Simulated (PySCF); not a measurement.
A survey of 19F NMR shifts

[PySCF 2.14: geometry from GFN2-xTB; NMR shieldings at PBE0/pcSseg-1/GIAO; one computed conformer; non-relativistic; no solvent model; fast rotation and ring inversion assumed for equivalent nuclei]

Shieldings were converted by a linear fit to measured shifts: 19F (scatter 6.0 ppm rms, 7.0 ppm with the 5 outliers that the fit left out vs CFCl3, solution or neat liquid, with a term for F on sp3 carbon). A few per cent of atoms miss by over 2 rms, more outside the fitted compound classes.

Task: Give the 19F shifts of `N[SiH2][SiH2]C(F)(F)C(F)(F)F`.

Result: 
```
                                                           compound                            environment  δ (ppm)
[NH2:1][SiH2:2][SiH2:3][C:4]([F:5])([F:6])[C:7]([F:8])([F:9])[F:10]  F8/9/10: fluorine of a CF3 group (×3)    -79.5
[NH2:1][SiH2:2][SiH2:3][C:4]([F:5])([F:6])[C:7]([F:8])([F:9])[F:10]     F5/6: fluorine of a CF2 group (×2)   -120.4
```

Task: Order these by 19F shift, lowest first.
A. O=C([SiH3])O[C@]1(F)CO[SiH2]1
B. O=C(O)[C@]1(F)C[SiH2]O[SiH2]1
C. O=C(O)[C@@H]1[SiH2]O[SiH2][C@@H]1F
D. CO[C@]1(F)[SiH2]OC(=O)[SiH2]1

Result: C (-226.8 ppm, fluorine on an sp3 carbon), B (-193.6 ppm, fluorine on an sp3 carbon), D (-150.5 ppm, fluorine on an sp3 carbon), A (-123.8 ppm, fluorine on an sp3 carbon).

Time and hardware: 5 timed runs behind this (PBE0/pcSseg-1 NMR shielding; inputs of 16 atoms) took 39 to 52 s of wall time each (median 41 s), on one thread of Arm Neoverse V1 or Arm Neoverse V2. The hosts were shared with other jobs.
